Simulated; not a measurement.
A set of 12 reactions (ligand exchange), with CCSD(T)/CBS values in kJ/mol:

```csv
reaction,ΔE
`[SiH3][SnH2][SiH3]` + `[NH2][In]([OH])[SH]` → `[NH2][In]([SH])[O][SiH3]` + `[SiH3][SnH3]`,-73.3
`C[N](C)[In]([OH])[O][SiH3]` + NH₃ → `C[N](C)[In]([NH2])[OH]` + `O[SiH3]`,45.3
`N[B]([SiH3])[SbH2]` + CH₃NH₂ → `CN[SiH3]` + `N[BH][SbH2]`,-53.5
`[SiH3][CH2][AlH][CH2]Cl` + NH₃ → `[NH2][AlH][CH2][SiH3]` + `CCl`,-88.7
`[CH3][Ge]([OH])([OH])[F]` + HCl → `[CH3][Ge]([OH])([OH])[Cl]` + H–F,-7.5
`N=[CH][GaH][OH]` + `[NH2][InH2]` → `[OH][GaH][NH][InH2]` + `C=N`,-81.1
`NBC1C=C1` + `CCN` → `CCNBN` + `C1=CC1`,-87.4
`O[SiH2][SiH2][GeH3]` + `CC(O)=S` → `CC(=S)[O][GeH3]` + `O[SiH2][SiH3]`,29.1
`BCS[SiH](F)Cl` + H–F → `F[SiH](F)Cl` + `BCS`,-56.6
`N[SiH2][SnH3]` + H–F → `F[SiH2][SnH3]` + NH₃,-78.2
`CO[SiH](Br)OC` + HCl → `CO[SiH](Cl)OC` + HBr,-2.8
`N[Si@H](O)N[Si@@H](N)F` + H₂S → `N[SiH](F)S` + `N[SiH](N)O`,21.6
```

Computed with an electronic-structure code on PBE0-D4/def2-TZVP structures; ΔE is electronic, products minus reactants. CCSD(T)/CBS is the MP2 limit (def2-TZVPP, def2-QZVPP) plus CCSD(T) − MP2 in def2-TZVPP, frozen cores. This one scheme is used for every species. Functionals use def2-TZVPP. B3LYP here is the variant with VWN-RPA as its local correlation; programs differ in this. def2 core potentials past Kr. For Br, Ga, Ge, In, Sb, Sn outer-core shells are correlated without core-valence functions, which leaves a few kJ/mol of doubt a bond. Scalar relativity is left out up to krypton. One conformer a species, not always the lowest. Close contacts that the SMILES don't draw, and that count in the energies: Cl···Al 2.48 Å in `[SiH3][CH2][AlH][CH2]Cl`; S···B 2.11 Å in `BCS[SiH](F)Cl`.

**Question.** Give the mean, mean absolute and largest difference (level minus CCSD(T)/CBS, kJ/mol) for: r2SCAN-D4, PBE0-D4, ωB97X-V, ωB97M-V, PBE, r2SCAN, PBE0, B3LYP, HF/def2-TZVPP, MP2/def2-TZVPP, CCSD/def2-TZVPP, CCSD(T)/def2-TZVPP, HF/def2-QZVPP, HF/CBS(def2). (Estimate.)

**Answer.** The calculation gave: 
```csv
level,mean,mean absolute,largest
r2SCAN-D4,1.0,3.6,8.6
PBE0-D4,4.4,6.8,15.6
ωB97X-V,-1.6,4.1,-11.2
ωB97M-V,-0.9,3.6,10.0
PBE,4.8,9.1,21.6
r2SCAN,0.4,3.8,8.9
PBE0,2.3,6.0,13.9
B3LYP,-4.8,8.3,-28.7
HF/def2-TZVPP,-14.9,17.7,-74.7
MP2/def2-TZVPP,-1.6,3.7,8.7
CCSD/def2-TZVPP,-3.0,4.7,-17.7
CCSD(T)/def2-TZVPP,-0.8,2.3,-5.5
HF/def2-QZVPP,-15.6,18.9,-77.9
HF/CBS(def2),-15.8,19.1,-78.3
```

The largest T1 diagnostic in the set is 0.017, for `CC(O)=S` (customary mark 0.02).

CCSD(T)/CBS is a level of theory with its own doubt, and the functionals carry their triple-zeta basis error, so these figures describe this set and don't rank the functionals.

Wall-clock times of runs on species here (2 to 17 atoms): PBE0-D4/def2-TZVPP single point (43 runs), 0.15 to 17 s each on 2 to 4 threads, plus one NVIDIA H100 GPU for 5 of the runs; wB97X-V/def2-TZVPP single point (43 runs), 0.4 to 33 s each on 2 to 4 threads, plus one NVIDIA H100 GPU for 5 of the runs; MP2/def2-QZVPP single point (35 runs), 4.3 to 69 s each on 2 to 4 threads, plus one NVIDIA H100 GPU for 6 of the runs; PBE0-D4/def2-TZVP vibrational analysis (35 runs), 1.2 s to 4.2 min each on 2 to 4 threads, plus one NVIDIA H100 GPU for one of the runs. They ran on various AMD EPYC, Arm Neoverse and Intel Xeon processors (where recorded). Some hosts and some GPUs were shared with other jobs. The program was a development build.
